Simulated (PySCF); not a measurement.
All values below come from PySCF with PBE0-D3(BJ)/def2-TZVP.

```python
import json, numpy as np
from pyscf import gto, dft
from fastk import lowrank_exchange
atoms = """
C      1.274184    -0.220637    -0.116478
Si    -0.514967     0.020013    -0.014696
H      2.316750    -0.051474     0.100916
H     -0.881970     1.410933    -0.401235
H     -1.002169    -0.231651     1.370206
H     -1.191828    -0.927183    -0.938710
"""
def scf(charge, spin, dm0=None):
    mol = gto.M(atom=atoms, basis='def2-tzvp', ecp={}, charge=charge, spin=spin, verbose=4, max_memory=1680)
    mf = dft.KS(mol, xc='pbe0').density_fit(auxbasis="def2-universal-jkfit")
    mf.disp = 'd3bj'
    mf.grids.level = 3
    mf.conv_tol = 1e-8
    mf.max_cycle = 60
    mf.kernel(dm0)
    if not mf.converged:
        mf = mf.newton().run(mf.mo_coeff, mf.mo_occ).undo_soscf()
    return mf
mf = scf(0, 2)
lowrank_exchange(mf)  # same exchange matrices as the stock routine, built faster for response steps
mo, _, stable, _ = mf.stability(return_status=True)
if not stable:
    mf.kernel(mf.make_rdm1(mo, mf.mo_occ))
e, occ = np.ravel(mf.mo_energy), np.ravel(mf.mo_occ)
ev = 27.211386245988
occupied, empty = np.sort(e[occ > 0]) * ev, np.sort(e[occ == 0]) * ev
print("highest occupied levels (eV):", np.round(occupied[-6:], 3))
print("lowest empty levels (eV):", np.round(empty[:6], 3))
res = dict(converged=bool(mf.converged), energy=mf.e_tot, dispersion=float(mf.get_dispersion()) if mf.do_disp() else 0.0, nlc=bool(mf.do_nlc()), nao=mf.mol.nao, cycles=mf.cycles,
           occupied=occupied[-8:].tolist(), empty=empty[:8].tolist(), dipole=mf.dip_moment().tolist(), s2=float(mf.spin_square()[0]),
           mulliken=mf.mulliken_pop(verbose=3)[1].tolist(), meta_lowdin=mf.mulliken_meta(verbose=3)[1].tolist())
res["spin_pop"] = mf.mulliken_spin_pop(verbose=3)[1].tolist()
json.dump(res, open("result.json", "w"))
```

Output (fastk is a local helper that only speeds up exchange builds; the second block of atomic charges is the meta-Löwdin one):

```
nuclear repulsion = 49.6822810502695
number of shells = 40
number of NR pGTOs = 141
number of NR cGTOs = 92
basis = def2-tzvp
ecp = {}

******** <class 'pyscf.df.df_jk.DFUKS'> ********
method = DFUKS
initial guess = minao
damping factor = 0
level_shift factor = 0
DIIS = <class 'pyscf.scf.diis.CDIIS'>
diis_start_cycle = 1
diis_space = 8
diis_damp = 0
SCF conv_tol = 1e-08
SCF conv_tol_grad = None
SCF max_cycles = 60
direct_scf = False
number electrons alpha = 13  beta = 11
XC library pyscf.dft.libxc version 7.1.2
    S. Lehtola, C. Steigemann, M. J. T. Oliveira, and M. A. L. Marques,  SoftwareX 7, 1–5 (2018)
XC functionals = pbe0
    C. Adamo and V. Barone,  J. Chem. Phys. 110, 6158 (1999)
    M. Ernzerhof and G. E. Scuseria,  J. Chem. Phys. 110, 5029 (1999)
radial grids:
    Treutler-Ahlrichs [JCP 102, 346 (1995); DOI:10.1063/1.469408] (M4) radial grids

becke partition: Becke, JCP 88, 2547 (1988); DOI:10.1063/1.454033
grids dens level: 3
symmetrized grids: False
small_rho_cutoff = 0
tot grids = 72536
******** <class 'pyscf.df.df.DF'> ********
auxbasis = def2-universal-jkfit
Calc dispersion correction with DFTD3.
Parameters: xc=pbe0, version=d3bj, atm=False
init E= -329.530023539188
  alpha nocc = 13  HOMO = -0.200484710025871  LUMO = -0.00367959127794393
  beta  nocc = 11  HOMO = -0.38043967704033  LUMO = -0.206091688366496

WARN: HOMO -0.200484710025871 >= LUMO -0.206091688366496

cycle= 1 E= -329.700735486756  delta_E= -0.171  |g|= 0.109  |ddm|= 1.22
  alpha nocc = 13  HOMO = -0.253861530206535  LUMO = 0.0358088596340806
  beta  nocc = 11  HOMO = -0.355473872471892  LUMO = -0.0839959942478048
  HOMO = -0.253861530207  LUMO = -0.0839959942478  gap/eV = 4.62228
cycle= 2 E= -329.711157657644  delta_E= -0.0104  |g|= 0.0432  |ddm|= 0.138
  alpha nocc = 13  HOMO = -0.269528777470255  LUMO = 0.0348233930598063
  beta  nocc = 11  HOMO = -0.358465119248513  LUMO = -0.0889651053416998
  HOMO = -0.26952877747  LUMO = -0.0889651053417  gap/eV = 4.91339
cycle= 3 E= -329.712188743468  delta_E= -0.00103  |g|= 0.0204  |ddm|= 0.0505
  alpha nocc = 13  HOMO = -0.263505778664788  LUMO = 0.0355325049287067
  beta  nocc = 11  HOMO = -0.359752614391663  LUMO = -0.0781401306531807
  HOMO = -0.263505778665  LUMO = -0.0781401306532  gap/eV = 5.04406
cycle= 4 E= -329.712483668403  delta_E= -0.000295  |g|= 0.00833  |ddm|= 0.022
  alpha nocc = 13  HOMO = -0.266501166310994  LUMO = 0.0356657140651073
  beta  nocc = 11  HOMO = -0.359196850402684  LUMO = -0.0796165864124403
  HOMO = -0.266501166311  LUMO = -0.0796165864124  gap/eV = 5.08539
cycle= 5 E= -329.71253364044  delta_E= -5e-05  |g|= 0.00144  |ddm|= 0.00897
  alpha nocc = 13  HOMO = -0.266308382026246  LUMO = 0.0356890047423342
  beta  nocc = 11  HOMO = -0.359249774287827  LUMO = -0.0791894176600167
  HOMO = -0.266308382026  LUMO = -0.07918941766  gap/eV = 5.09177
cycle= 6 E= -329.712535981223  delta_E= -2.34e-06  |g|= 0.000399  |ddm|= 0.00229
  alpha nocc = 13  HOMO = -0.266291898301622  LUMO = 0.035720983249643
  beta  nocc = 11  HOMO = -0.359229648757806  LUMO = -0.0791588446825713
  HOMO = -0.266291898302  LUMO = -0.0791588446826  gap/eV = 5.09215
cycle= 7 E= -329.712536094795  delta_E= -1.14e-07  |g|= 0.000142  |ddm|= 0.000503
  alpha nocc = 13  HOMO = -0.266317066845795  LUMO = 0.035700472764983
  beta  nocc = 11  HOMO = -0.359262378526875  LUMO = -0.0791817768012739
  HOMO = -0.266317066846  LUMO = -0.0791817768013  gap/eV = 5.09221
cycle= 8 E= -329.712536112209  delta_E= -1.74e-08  |g|= 2.08e-05  |ddm|= 0.000193
  alpha nocc = 13  HOMO = -0.266315372741261  LUMO = 0.0357051661361822
  beta  nocc = 11  HOMO = -0.359252012321188  LUMO = -0.0791805287066927
  HOMO = -0.266315372741  LUMO = -0.0791805287067  gap/eV = 5.09220
cycle= 9 E= -329.712536112818  delta_E= -6.09e-10  |g|= 7.35e-06  |ddm|= 4.28e-05
  alpha nocc = 13  HOMO = -0.266314497750637  LUMO = 0.0357035993034671
  beta  nocc = 11  HOMO = -0.359255978380372  LUMO = -0.0791795949080904
  HOMO = -0.266314497751  LUMO = -0.0791795949081  gap/eV = 5.09220
Extra cycle  E= -329.712536112877  delta_E= -5.98e-11  |g|= 5.11e-06  |ddm|= 1.28e-05
converged SCF energy = -329.712536112877  <S^2> = 2.0105868  2S+1 = 3.0070496
uhf_internal: lowest eigs of H = [0.40541099 0.40863405 0.4315424 ]
<class 'pyscf.df.df_jk.DFUKS'> wavefunction is stable in the internal stability analysis
highest occupied levels (eV): [-10.211 -10.167  -9.789  -9.776  -7.402  -7.247]
lowest empty levels (eV): [-2.155 -2.067  0.706  0.972  1.605  1.809]
Calc dispersion correction with DFTD3.
Parameters: xc=pbe0, version=d3bj, atm=False
Dipole moment(X, Y, Z, Debye):  0.45662,  0.19704,  0.20527
 ** Mulliken atomic charges   ( Nelec_alpha | Nelec_beta ) **
charge of  0C =     -0.29799  (     4.11564      2.18235 )
charge of  1Si =      0.17491  (     6.90941      6.91568 )
charge of  2H =      0.17383  (     0.38103      0.44514 )
charge of  3H =     -0.01761  (     0.53553      0.48208 )
charge of  4H =     -0.01760  (     0.53538      0.48221 )
charge of  5H =     -0.01554  (     0.52300      0.49254 )
 ** Mulliken pop alpha/beta on meta-lowdin orthogonal AOs **
 ** Mulliken atomic charges   ( Nelec_alpha | Nelec_beta ) **
charge of  0C =     -0.37268  (     4.16368      2.20900 )
charge of  1Si =      0.48101  (     6.72913      6.78986 )
charge of  2H =      0.15507  (     0.39644      0.44850 )
charge of  3H =     -0.08881  (     0.57476      0.51405 )
charge of  4H =     -0.08883  (     0.57465      0.51419 )
charge of  5H =     -0.08576  (     0.56136      0.52440 )
 ** Mulliken Spin Density (per atom)  **
spin density of  0 C =      1.93329
spin density of  1 Si =     -0.00627
spin density of  2 H =     -0.06411
spin density of  3 H =      0.05345
spin density of  4 H =      0.05317
spin density of  5 H =      0.03046
```

Cost: about 30 core-seconds (a rough figure).
